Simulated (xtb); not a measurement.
xtb was given this input:
```
$ xtb mol.xyz --gfn 2 --opt vtight --json

# file mol.xyz
9

O     -0.02730600     0.05835015     1.42028664
C      0.01774103     1.07805010     0.58342191
C     -0.03181785    -1.06450458     0.57062515
C     -0.01997241     0.75253285    -0.71511383
C      0.00614089    -0.68814096    -0.74173446
H      0.02848516     2.00645933     1.12212933
H     -0.01293991    -2.05775624     1.15104576
H     -0.05392036     1.35997112    -1.58252790
H      0.08898775    -1.38209941    -1.66110727
```

Q: What is the computed total energy at the end of the optimisation (GFN2-xTB (xtb 6.7.1))?

A: -14.6450 Eh

Q: Estimate the HOMO-LUMO gap that GFN2-xTB returns for this input.

A: 4.95 eV

Q: Estimate the dipole moment that GFN2-xTB returns for this input.

A: 0.39 D
